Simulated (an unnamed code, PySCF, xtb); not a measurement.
Noncovalent pair: HF (SMILES F) (first 2 atoms) with C3H6O (SMILES CC(C)=O); geometry from B3LYP-D3(BJ)/def2-TZVP, rigid monomers moved along the line of their centres of mass till H2···O6 is 1.48 Å.
(charge 0, multiplicity 1):
```xyz
12

F      0.548    -0.266     0.370
H     -0.028    -0.299     1.130
C      1.354     0.032     3.394
C     -0.131    -0.211     3.421
C     -0.795    -0.282     4.768
O     -0.785    -0.344     2.401
H      1.545     1.061     3.710
H      1.860    -0.618     4.110
H      1.755    -0.115     2.394
H     -1.876    -0.300     4.659
H     -0.467    -1.192     5.279
H     -0.489     0.559     5.393
```

Interaction energies are E(AB) − E(A) − E(B) at the monomers' geometry in the complex; basis-set methods are counterpoise corrected. Rows marked so take none.

Correlated levels freeze the cores. Rows in 6-31G* carry no dispersion term and start afresh at each structure (6-31G* with six Cartesian d functions).

Codes used: unnamed code (Gaussian basis) for Hartree–Fock, density functionals and correlated methods; PySCF for 6-31G* rows, the dispersion terms; xtb for the GFN methods.

### Question
One of these levels gives -395.1 meV for the interaction energy. Which?
A) SCS-MP2/aug-cc-pVDZ
B) HF/6-31G* (no counterpoise)
C) PBE-D4/def2-TZVPPD
D) GFN-FF

### Answer
B, HF/6-31G* (no counterpoise). The others give -273.3 (GFN-FF), -494.2 (PBE-D4/def2-TZVPPD), -304.7 (SCS-MP2/aug-cc-pVDZ)

The unnamed code is an electronic-structure program.
